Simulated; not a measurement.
Reaction (ligand exchange at the Si–O bond): `NB(O[SiH3])O[SiH3]` + `CCO` → `CCO[SiH3]` + `NB(O)O[SiH3]`

Computed with an electronic-structure code on PBE0-D4/def2-TZVP structures; ΔE is electronic, products minus reactants. CBS: MP2 limit from def2 TZ/QZ plus the TZ coupled-cluster correction, frozen cores. Functionals use def2-TZVPP. B3LYP here is the variant with VWN-RPA as its local correlation; programs differ in this. One conformer a species, not always the lowest.

`NB(O[SiH3])O[SiH3]`:

```xyz
14

N     1.663   -1.829   -0.555
B     0.742   -0.816   -0.247
O    -0.591   -1.137   -0.169
Si   -1.993   -0.546    0.428
O     1.210    0.458   -0.034
Si    0.671    2.001    0.013
H     1.383   -2.780   -0.702
H     2.646   -1.651   -0.642
H    -1.734    0.516    1.438
H    -2.727   -1.663    1.074
H    -2.819    0.015   -0.671
H     1.643    2.853   -0.715
H    -0.663    2.117   -0.639
H     0.569    2.462    1.421
```

`CCO`:

Z-matrix (Å, degrees):
```
C
C 1 1.513
H 1 1.092 2 110.6
H 1 1.093 2 110.8 3 120.4
H 1 1.095 2 111.1 3 -120.1
O 2 1.413 1 112.9 3 56.8
H 2 1.099 1 110.2 3 -178.8
H 2 1.093 1 110.3 3 -60.9
H 6 0.961 2 108.2 1 58.8
```

`CCO[SiH3]`:

Cartesian coordinates in Å:
```
C -1.860 -0.494 0.039
C -0.550 0.161 0.396
O 0.452 -0.275 -0.503
Si 2.007 0.243 -0.404
H -1.773 -1.581 0.101
H -2.647 -0.169 0.723
H -2.155 -0.232 -0.979
H -0.265 -0.094 1.425
H -0.646 1.255 0.345
H 2.605 -0.113 0.914
H 2.086 1.724 -0.556
H 2.747 -0.424 -1.500
```

`NB(O)O[SiH3]`:

```xyz
11

N    -0.883    1.579   -1.033
B    -0.426    0.615   -0.110
O    -0.784    0.594    1.218
O     0.426   -0.366   -0.547
Si    1.119   -1.611    0.277
H    -0.592    1.550   -1.993
H    -1.505    2.333   -0.813
H    -1.379    1.294    1.489
H     1.950   -2.352   -0.702
H     1.984   -1.112    1.377
H     0.089   -2.523    0.837
```

| level | ΔE (kcal/mol) | difference from CCSD(T)/CBS |
| --- | --- | --- |
| PBE-D4 | 0.2 | 0.1 |
| r2SCAN-D4 | 0.0 | -0.1 |
| PBE0-D4 | 0.5 | 0.4 |
| B3LYP-D4 | 0.7 | 0.6 |
| ωB97X-V | 0.1 | 0.0 |
| ωB97M-V | 0.1 | 0.0 |
| B2PLYP | -0.6 | -0.7 |
| PBE | -0.6 | -0.7 |
| r2SCAN | -0.2 | -0.3 |
| PBE0 | -0.3 | -0.4 |
| B3LYP | -0.6 | -0.7 |
| HF/def2-TZVPP | -0.2 | -0.3 |
| MP2/def2-TZVPP | -0.6 | -0.7 |
| SCS-MP2/def2-TZVPP | -0.5 | -0.6 |
| CCSD/def2-TZVPP | -0.2 | -0.3 |
| CCSD(T)/def2-TZVPP | -0.2 | -0.3 |
| HF/def2-QZVPP | -0.2 | -0.3 |
| MP2/def2-QZVPP | -0.4 | -0.5 |
| SCS-MP2/def2-QZVPP | -0.3 | -0.4 |
| HF/CBS(def2) | -0.1 | -0.2 |
| MP2/CBS(def2) | -0.3 | -0.4 |
| CCSD/CBS(def2) | 0.1 | 0.0 |
| CCSD(T)/CBS | 0.1 | 0 |

Largest T1 diagnostic among the species: 0.012.

The D4 term adds +1.3 kcal/mol with B3LYP and +0.8 kcal/mol with PBE0; it sums over pairs of atoms, weighted by their polarisabilities, and B3LYP, whose exchange is more repulsive, gets the larger term.

CCSD(T)/CBS has its own doubt, a few kJ/mol and more with outer-core shells, so smaller differences from it don't rank the levels.

Wall times of runs on species here (9 to 14 atoms): PBE0-D4/def2-TZVPP single point (4 runs), 2.2 to 3.5 s each on 2 to 4 threads, plus one NVIDIA H100 GPU for one of the runs; B3LYP-D4/def2-TZVPP single point (4 runs), 2.5 to 4.5 s each on 2 to 4 threads, plus one NVIDIA H100 GPU for one of the runs; wB97X-V/def2-TZVPP single point (4 runs), 2.6 to 7 s each on 2 to 4 threads, plus one NVIDIA H100 GPU for one of the runs; wB97M-V/def2-TZVPP single point (4 runs), 6.5 to 10 s each on 2 to 4 threads, plus one NVIDIA H100 GPU for one of the runs; PBE0-D4/def2-TZVP relaxation (4 runs), 14 to 33 s each on 2 to 4 threads, plus one NVIDIA H100 GPU for one of the runs; PBE0-D4/def2-TZVP vibrational analysis (3 runs), 63 s to 2.7 min each on 2 to 4 threads. They ran on various AMD EPYC, Arm Neoverse and Intel Xeon processors (where recorded). Some hosts and some GPUs were shared, and the program was a development build.
